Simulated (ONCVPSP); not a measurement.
Logarithmic derivatives: calcium (Ca), ONCV

Ca (Z = 20), optimised norm-conserving Vanderbilt (ONCV), made with ONCVPSP 4.0.1 (PBEsol, fully relativistic). Core [Ne], reference 3s2 3p6 (charge +2). Waves: 3s: rc 1.45 bohr, ncon 4, nbas 8, qcut 8.6 1/bohr, 2 projectors, debl 2.2 Ha; 3p: rc 1.40 bohr, ncon 3, nbas 6, qcut 9.9 1/bohr, 2 projectors, debl 3.4 Ha; d scattering state at 0.11 Ha: rc 1.20 bohr, ncon 5, nbas 8, qcut 8.4 1/bohr, 1 projector. Local part: polynomial inside 0.95 bohr (lpopt 3, dvloc0 3 Ha). Core correction: Teter function fitted to the true core (icmod 2), fcfact 0.4.

Open shells are filled in proportion to 2j + 1.

In the s channel the program set the typed energies aside and used -2.282, 0.250 Ha. In the d channel the program set the typed energies aside and used 0.050 Ha (j = l + 1/2; the other j can differ).

The phase is arctan(r·R′/R) of the radial function R(r), unwrapped; energies in Ha, scanned from -4 to 5 Ha. A pole is an energy at which the radial function vanishes at the test radius. The pseudo phase is shifted by a multiple of π to meet the all-electron one at the reference energy, and phase errors are pseudo minus all-electron; the curves can meet again beyond the range given. Levels narrower than the energy grid can be missing from the lists of poles.

```tsv
channel	radius (bohr)	reference energy (Ha)	poles, all-electron	poles, pseudo	unbroken range about the reference energy with phases within 0.05 rad	phase error 1 Ha above the reference energy (rad)
s	1.47	-2.28	-0.91	-0.91	the whole range	-0.000
p3/2	1.42	-1.57	0.23	0.23	the whole range	-0.000
p1/2	1.42	-1.59	0.19	0.19	the whole range	-0.000
d5/2	1.22	0.05	2.25	2.31	below 4.4	+0.002
d3/2	1.22	0.05	2.24	2.35	below 4.2	+0.004
```

Phases in the s channel:

```json
{"E (Ha)": "-3.98", "all-electron": "0.746", "pseudo": "0.745"}
{"E (Ha)": "-3.74", "all-electron": "0.561", "pseudo": "0.561"}
{"E (Ha)": "-3.50", "all-electron": "0.288", "pseudo": "0.288"}
{"E (Ha)": "-3.26", "all-electron": "-0.083", "pseudo": "-0.083"}
{"E (Ha)": "-3.02", "all-electron": "-0.485", "pseudo": "-0.485"}
{"E (Ha)": "-2.78", "all-electron": "-0.813", "pseudo": "-0.813"}
{"E (Ha)": "-2.54", "all-electron": "-1.042", "pseudo": "-1.042"}
{"E (Ha)": "-2.30", "all-electron": "-1.198", "pseudo": "-1.198"}
{"E (Ha)": "-2.06", "all-electron": "-1.307", "pseudo": "-1.307"}
{"E (Ha)": "-1.82", "all-electron": "-1.388", "pseudo": "-1.388"}
{"E (Ha)": "-1.58", "all-electron": "-1.450", "pseudo": "-1.450"}
{"E (Ha)": "-1.34", "all-electron": "-1.500", "pseudo": "-1.500"}
{"E (Ha)": "-1.10", "all-electron": "-1.542", "pseudo": "-1.542"}
{"E (Ha)": "-0.86", "all-electron": "-1.578", "pseudo": "-1.578"}
{"E (Ha)": "-0.62", "all-electron": "-1.611", "pseudo": "-1.611"}
{"E (Ha)": "-0.38", "all-electron": "-1.641", "pseudo": "-1.641"}
{"E (Ha)": "-0.14", "all-electron": "-1.670", "pseudo": "-1.670"}
{"E (Ha)": "0.10", "all-electron": "-1.698", "pseudo": "-1.698"}
{"E (Ha)": "0.34", "all-electron": "-1.727", "pseudo": "-1.727"}
{"E (Ha)": "0.58", "all-electron": "-1.756", "pseudo": "-1.756"}
{"E (Ha)": "0.82", "all-electron": "-1.788", "pseudo": "-1.788"}
{"E (Ha)": "1.06", "all-electron": "-1.824", "pseudo": "-1.824"}
{"E (Ha)": "1.30", "all-electron": "-1.863", "pseudo": "-1.863"}
{"E (Ha)": "1.54", "all-electron": "-1.910", "pseudo": "-1.910"}
{"E (Ha)": "1.78", "all-electron": "-1.965", "pseudo": "-1.966"}
{"E (Ha)": "2.02", "all-electron": "-2.034", "pseudo": "-2.035"}
{"E (Ha)": "2.26", "all-electron": "-2.122", "pseudo": "-2.123"}
{"E (Ha)": "2.50", "all-electron": "-2.240", "pseudo": "-2.242"}
{"E (Ha)": "2.74", "all-electron": "-2.400", "pseudo": "-2.404"}
{"E (Ha)": "2.98", "all-electron": "-2.620", "pseudo": "-2.627"}
{"E (Ha)": "3.22", "all-electron": "-2.910", "pseudo": "-2.922"}
{"E (Ha)": "3.46", "all-electron": "-3.244", "pseudo": "-3.260"}
{"E (Ha)": "3.70", "all-electron": "-3.561", "pseudo": "-3.578"}
{"E (Ha)": "3.94", "all-electron": "-3.812", "pseudo": "-3.828"}
{"E (Ha)": "4.18", "all-electron": "-3.997", "pseudo": "-4.011"}
{"E (Ha)": "4.42", "all-electron": "-4.130", "pseudo": "-4.143"}
{"E (Ha)": "4.66", "all-electron": "-4.228", "pseudo": "-4.239"}
{"E (Ha)": "4.90", "all-electron": "-4.303", "pseudo": "-4.313"}
```

Timing: the ONCVPSP run behind this took 5 s (wall time) on one thread (processor not recorded).
